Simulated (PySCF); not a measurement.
Match the calculated data to a structure.

All candidates are C5H8O2.

| technique | computed result |
| --- | --- |
| Rotational structure | rotational constants A, B, C: 6.102, 2.134, 1.757 GHz [GFN2-xTB] |
| Dipole | 0.60 D [PBE0/pcSseg-1] |
| NMR, other nuclei | isotropic shieldings of nuclei other than C and H, by class: 165 (1 O), 252 (1 O) ppm [GIAO PBE0/pcSseg-1] |
| 1H NMR | chemical shifts (computed TMS as zero) by class: 6.36 (1 H), 5.51 (1 H), 4.99 (1 H), 3.60 (3 H), 2.96 (1 H), 2.75 (1 H) ppm [GIAO PBE0/pcSseg-1] |
| 13C NMR | chemical shifts (computed TMS as zero) by class: 152.3 (1 C), 109.7 (1 C), 103.9 (1 C), 57.2 (1 C), 42.3 (1 C) ppm [GIAO PBE0/pcSseg-1] |

Gas-phase values; electronic properties from PySCF, density fitting. Levels stand in brackets. Geometry: GFN2-xTB, one conformer, isolated molecule. Each NMR value is the plain mean over a class of atoms that symmetry, rotation or inversion makes alike.

Question: Which candidate is it?
A. `OCC=C=CCO`
B. `O=C1CCCCO1`
C. `CO[C@@H]1CC=CO1`
D. `O[C@H]1C=CCOC1`
E. `C=CCCC(=O)O`

Answer: C. It is `CO[C@@H]1CC=CO1`. Numbering: `[CH3:1][O:2][C@@H:3]1[CH2:4][CH:5]=[CH:6][O:7]1`. Its formula, C5H8O2, gives 2 degrees of unsaturation: 1 ring and 1 π bond in the structure found. 5 carbons fall into 5 classes; from least to most shielded: vinylic carbon bearing oxygen [C6] (152.3 ppm), sp3 carbon bearing two oxygens [C3] (109.7 ppm), alkene CH carbon [C5] (103.9 ppm), methoxy carbon [C1] (57.2 ppm), allylic carbon [C4] (42.3 ppm). Hydrogen classes from least to most shielded: 1 H on a vinylic carbon bearing oxygen, C6 (6.36 ppm), 1 H on an sp3 carbon bearing two oxygens, C3 (5.51 ppm), 1 H on an alkene CH carbon, C5 (4.99 ppm), 3 H on a methoxy carbon, C1 (3.60 ppm, a mean of values up to 0.8 ppm apart in this geometry), 1 H on an allylic carbon, C4 (2.96 ppm), 1 H on an allylic carbon, C4 (2.75 ppm). The other shieldings belong to: 165 ppm, cyclic ether oxygen [O7]; 252 ppm, ether oxygen [O2]. The optimised geometry has point group C1 and is an asymmetric top.

The others, at the same levels:
- `C=CCCC(=O)O` fails: its computed 13C shifts are 177.8 (1 C), 146.5 (1 C), 123.4 (1 C), 37.8 (1 C), 37.7 (1 C) ppm, 1H shifts are 6.15 (1 H), 5.91 (1 H), 5.43 (1 H), 5.34 (1 H), 2.50 (2 H), 2.38 (2 H) ppm and rotational constant A is 3.942 GHz (against 6.102 GHz).
- `O[C@H]1C=CCOC1` fails: its computed 13C shifts are 137.3 (1 C), 136.6 (1 C), 74.8 (1 C), 70.0 (1 C), 65.3 (1 C) ppm, 1H shifts are 6.49 (1 H), 6.00 (1 H), 4.36 (1 H), 4.28 (1 H), 4.10 (1 H), 3.72 (1 H), 3.65 (1 H), 1.45 (1 H) ppm and rotational constant A is 4.225 GHz (against 6.102 GHz).
- `OCC=C=CCO` fails: it has 3 carbon classes against 5; its computed 13C shifts are 214.5 (1 C), 102.4 (2 C), 65.4 (2 C) ppm, 1H shifts are 5.77 (2 H), 4.37 (4 H), 0.54 (2 H) ppm and rotational constant A is 4.641 GHz (against 6.102 GHz).
- `O=C1CCCCO1` fails: its computed 13C shifts are 170.4 (1 C), 71.3 (1 C), 34.1 (1 C), 27.2 (1 C), 25.0 (1 C) ppm, 1H shifts are 4.48 (2 H), 2.52 (2 H), 1.74 (2 H), 1.60 (2 H) ppm and rotational constant A is 4.690 GHz (against 6.102 GHz).

Each candidate is one conformer, not necessarily the lowest. The conformers computed, where there is a choice (atom-mapped SMILES and torsion angles):
- `[CH3:1][O:2][C@@H:3]1[CH2:4][CH:5]=[CH:6][O:7]1`: C1–O2–C3–C4 -178°
- `[CH2:1]=[CH:2][CH2:3][CH2:4][C:5](=[O:6])[OH:7]`: C1–C2–C3–C4 116°, C2–C3–C4–C5 -64°, C3–C4–C5–O6 -77°, H–O7–C5–C4 -177°
- `[OH:1][CH2:2][CH:3]=[C:4]=[CH:5][CH2:6][OH:7]`: O1–C2–C3–C4 -5°, C4–C5–C6–O7 -95°, H–O1–C2–C3 53°, H–O7–C6–C5 60°

The conformers of `O[C@H]1C=CCOC1` and `O=C1CCCCO1` aren't listed.

Time and hardware: 9 timed runs behind this (inputs of 15 atoms) took 12 to 72 s of wall time each (median 19 s), on one thread of Arm Neoverse V2 or Intel Xeon 6975P-C (where recorded). Some hosts were shared with other jobs, which can slow a run.
